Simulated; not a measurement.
A set of 12 reactions (redistribution), with CCSD(T)/CBS values in kJ/mol:

```tsv
reaction	ΔE
`C[NH][GeH]([OH])[Cl]` + `OBCCl` → `[OH][GeH]([Cl])[CH2]Cl` + `CNBO`	-68.5
`CC[SiH2][SeH]` + `N=C=C(F)[SiH3]` → `N=C=C([SiH3])[SeH]` + `CC[SiH2]F`	-167.9
`C=C(O)BCl` + `OC[BH][AlH2]` → `OCBBCl` + `C=[C](O)[AlH2]`	3.4
`[AlH2][C]1=C[SiH2]C1` + `NBCl` → `[AlH2][BH]Cl` + `NC1=C[SiH2]C1`	191.9
`[GeH3][SiH]1BO1` + `BN([SiH3])C=C` → `[SiH3][SiH]1BO1` + `B[N]([GeH3])C=C`	47.3
`B[SiH2][GeH3]` + `N[SiH2][SiH3]` → `B[SiH2][SiH2][SiH3]` + `[NH2][GeH3]`	50.5
`B[SiH2][GeH3]` + `O=C[NH][SnH2][OH]` → `B[SiH]([GeH3])C=O` + `[NH2][SnH2][OH]`	94.6
`C[O][Al]([F])[Br]` + `[CH3][Al]([OH])[OH]` → `C[O][Al]([OH])[Br]` + `[CH3][Al]([OH])[F]`	-8.7
`[SiH3]S[SiH2]Cl` + `CS[SiH](O)O` → `O[SiH](O)S[SiH2]Cl` + `CS[SiH3]`	0.8
`B[CH](Cl)[GaH2]` + `CN([SiH3])[SiH2]F` → `F[SiH2][N]([SiH3])[GaH2]` + `BC(C)Cl`	-86.3
`O[SiH2][SiH2]F` + `C[SiH2][Zn][NH2]` → `C[SiH2][SiH2][SiH2]F` + `[NH2][Zn][OH]`	49.0
`OB([SiH3])CF` + `[OH][Cd][OH]` → `OBCF` + `[OH][Cd][O][SiH3]`	-124.8
```

Gas-phase electronic energies from the program, PBE0-D4/def2-TZVP geometries. CCSD(T)/CBS adds triple-zeta CCSD(T) − MP2 to the extrapolated MP2 energy (def2 sets, frozen cores). This one scheme is used for every species. Functionals use def2-TZVPP. B3LYP here is the variant with VWN-RPA as its local correlation; programs differ in this. Elements past krypton have def2 core potentials. For Br, Cd, Ga, Ge, Se, Sn outer-core shells are correlated without core-valence functions, which leaves a few kJ/mol of doubt a bond. Scalar relativity is left out up to krypton. Each species was taken in one conformer, which may not be the lowest. Close contacts that the SMILES don't draw, and that count in the energies: B···O 1.69 Å in `OCBBCl`; Ga···Cl 2.52 Å in `B[CH](Cl)[GaH2]`; Cl···B 2.13 Å in `BC(C)Cl`.

Task: Give the mean, mean absolute and largest difference (level minus CCSD(T)/CBS, kJ/mol) for: PBE-D4, PBE0-D4, ωB97X-V, ωB97M-V, B2PLYP, PBE, PBE0, B3LYP, MP2/def2-TZVPP, SCS-MP2/def2-TZVPP, CCSD/def2-TZVPP, SCS-MP2/def2-QZVPP, HF/CBS(def2), MP2/CBS(def2). (Best estimate.)

Result: Computed: 
```json
{"level": "PBE-D4", "mean": "1.2", "mean absolute": "8.7", "largest": "26.7"}
{"level": "PBE0-D4", "mean": "1.1", "mean absolute": "5.8", "largest": "-15.5"}
{"level": "ωB97X-V", "mean": "0.5", "mean absolute": "3.1", "largest": "-9.9"}
{"level": "ωB97M-V", "mean": "1.8", "mean absolute": "3.8", "largest": "10.1"}
{"level": "B2PLYP", "mean": "0.0", "mean absolute": "2.7", "largest": "-7.0"}
{"level": "PBE", "mean": "1.4", "mean absolute": "8.3", "largest": "25.2"}
{"level": "PBE0", "mean": "1.4", "mean absolute": "6.0", "largest": "-16.6"}
{"level": "B3LYP", "mean": "2.0", "mean absolute": "4.8", "largest": "12.0"}
{"level": "MP2/def2-TZVPP", "mean": "-2.9", "mean absolute": "5.2", "largest": "-18.9"}
{"level": "SCS-MP2/def2-TZVPP", "mean": "-2.7", "mean absolute": "4.6", "largest": "-16.1"}
{"level": "CCSD/def2-TZVPP", "mean": "-0.9", "mean absolute": "2.3", "largest": "-8.3"}
{"level": "SCS-MP2/def2-QZVPP", "mean": "-2.2", "mean absolute": "3.9", "largest": "-14.6"}
{"level": "HF/CBS(def2)", "mean": "0.7", "mean absolute": "12.0", "largest": "-38.5"}
{"level": "MP2/CBS(def2)", "mean": "-1.6", "mean absolute": "4.4", "largest": "-17.2"}
```

The largest T1 diagnostic in the set is 0.017, for `[OH][Cd][OH]` (customary mark 0.02).

CCSD(T)/CBS is a level of theory with its own doubt, and the functionals carry their triple-zeta basis error, so these figures describe this set and don't rank the functionals.

Wall-clock times of runs on species here (5 to 14 atoms): PBE-D4/def2-TZVPP single point (47 runs), 0.5 to 12 s each on 2 to 4 threads, plus one NVIDIA H100 GPU for 4 of the runs; wB97X-V/def2-TZVPP single point (47 runs), 1.2 to 27 s each on 2 to 4 threads, plus one NVIDIA H100 GPU for 4 of the runs; wB97M-V/def2-TZVPP single point (47 runs), 1.6 to 39 s each on 2 to 4 threads, plus one NVIDIA H100 GPU for 4 of the runs; MP2/def2-QZVPP single point (42 runs), 1.9 to 46 s each on 2 to 4 threads, plus one NVIDIA H100 GPU for 6 of the runs; CCSD(T)/def2-QZVPP single point (3 runs), 20 to 43 s each on one NVIDIA H100 GPU, with 2 threads; PBE0-D4/def2-TZVP vibrational analysis (31 runs), 11 s to 4.9 min each on 2 to 4 threads, plus one NVIDIA H100 GPU for 3 of the runs. They ran on various AMD EPYC, Arm Neoverse and Intel Xeon processors (where recorded). Some hosts and some GPUs were shared, so the times are rough. The program was a development build.
